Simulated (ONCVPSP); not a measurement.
**Pseudopotential generation for hydrogen (H): ONCV, PBEsol, scalar-relativistic.**

The input file (ONCVPSP 4.0.1):

```
# ATOM AND REFERENCE CONFIGURATION
# atsym  z   nc   nv     iexc    psfile
  H 1.00    0    1  -116133      upf
#
#   n    l    f
    1    0    1.00
#
# PSEUDOPOTENTIAL AND OPTIMIZATION
# lmax
    1
#
#   l,   rc,      ep,       ncon, nbas, qcut
    0    1.35    0.00    4    9    4.10
    1    1.05    0.11    5    9    7.90
#
# LOCAL POTENTIAL
# lloc, lpopt,  rc(5),   dvloc0
    4    5    0.70    0.00
#
# VANDERBILT-KLEINMAN-BYLANDER PROJECTORs
# l, nproj, debl
    0    1    0.60
    1    2    2.60
#
# MODEL CORE CHARGE
# icmod, fcfact, rcfact
    0    0.00    0.00
#
# LOG DERIVATIVE ANALYSIS
# epsh1, epsh2, depsh
   -2.00    5.00    0.02
#
# OUTPUT GRID
# rlmax, drl
    6.00    0.01
#
# TEST CONFIGURATIONS
# ncnf
    1
# nvcnf
#   n    l    f
    1
    1    0    0.50
#
```

Command:

```bash
oncvpsp.x < H.dat > H.out
```

The program printed (shortened: citation, most of the input echo, consistency checks and plot data are left out):

```
ONCVPSP  (Optimized Norm-Conservinng Vanderbilt PSeudopotential)
scalar-relativistic version 4.0.1

#   n    l    f        energy (Ha)
    1    0    1.00    -2.3269623E-01

Reference configufation results
  iterations    20
  all-electron total energy (Ha)   -4.49898245D-01

Begin loop to  construct optimized pseudo wave functions
and semi-local pseudopoentials for all angular momenta

Calculating optimized projector #   1

 for l=   0

    Fraction of norm inside rc  0.456471
    Optimizing pswf for qcut=   4.09 a_B^-1,  ecut=   8.36 Ha
    Residual kinetic energy error=  2.38D-03 Ha

    Energy error per electron        Cutoff
         Ha          eV             Ha
         0.01000     0.27211        5.56
         0.00100     0.02721       11.45
         0.00010     0.00272      109.96
         0.00001     0.00027      133.63

   Wellstate for l =  1  n =  2
     eigenvalue =   0.1100
     asymptotic potential =   0.6100
     half-point radius =  9.1242

   Wellstate for l =  1  n =  3
     eigenvalue =   2.7100
     asymptotic potential =   3.2100
     half-point radius =  2.4115

Calculating optimized projector #   1

 for l=   1

    Fraction of norm inside rc  0.005363
    Optimizing pswf for qcut=   7.88 a_B^-1,  ecut=  31.08 Ha
    Residual kinetic energy error=  1.64D-07 Ha

    Energy error per electron        Cutoff
         Ha          eV             Ha
         0.01000     0.27211        0.69
         0.00100     0.02721        2.05
         0.00010     0.00272        5.58
         0.00001     0.00027       12.86

Calculating optimized projector #   2

 for l=   1

    Fraction of norm inside rc  0.141347
    Optimizing pswf for qcut=   7.88 a_B^-1,  ecut=  31.08 Ha
    Residual kinetic energy error=  1.37D-05 Ha

    Energy error per electron        Cutoff
         Ha          eV             Ha
         0.01000     0.27211        6.87
         0.00100     0.02721       13.02
         0.00010     0.00272       23.83
         0.00001     0.00027       32.21

Construct Vanderbilt / Kleinmman-Bylander projectors

B matrix Hermiticity error, ll=   1
   1   2    7.7573E-06

  Orthonormal projector coefficients -2.0406E+00 -2.0165E-01

Pseudoatom total energy   -0.448422

Diagnostic tests using Vanderbilt-Kleinman-Bylander pseudopotentials
  1 or more projectors used as specified by nproj input data

   l    rcore       rmatch      e in        delta e   norm test  slope test

   0   1.3524621   1.3935258  -0.2326962  -0.0000013   0.9999993   1.0000080

   1   1.0519859   1.0839265   0.1100000  -0.0000185   1.0000371   1.0000371
   1   1.0519859   1.0839265   2.7100000  -0.0000165   1.0000874   1.0000874

 Testing for bound ghosts
   n   l    E NL Schr. Eq   E Basis Diag.   E Cutoff

   1   0       -0.232698       -0.209356    142.67

 Testing for highly-localized positive-energy ghosts
       l    <radius>/rc     E Basis Diag.   E Cutoff

Test configuration 0

   n   l     f        eae           eps        diff
   1   0  1.0000   -0.23269623   -0.23269752   -1.30D-06

    Total energies and differences
      AE_ref= -4.49898245D-01  AE_tst= -4.49898245D-01  dif=  0.00D+00
      PS_ref= -4.48422201D-01  PS_tst= -4.48422201D-01  dif= -5.55D-17
      PSP excitation error=  5.55D-17

Test configuration 1

   n   l     f        eae           eps        diff
   1   0  0.5000   -0.45654404   -0.45537977    1.16D-03

    Total energies and differences
      AE_ref= -4.49898245D-01  AE_tst= -2.78739186D-01  dif=  1.71D-01
      PS_ref= -4.48422201D-01  PS_tst= -2.77481141D-01  dif=  1.71D-01
      PSP excitation error=  2.18D-04
```

The run took about 1.2 s on one core of a shared server CPU.
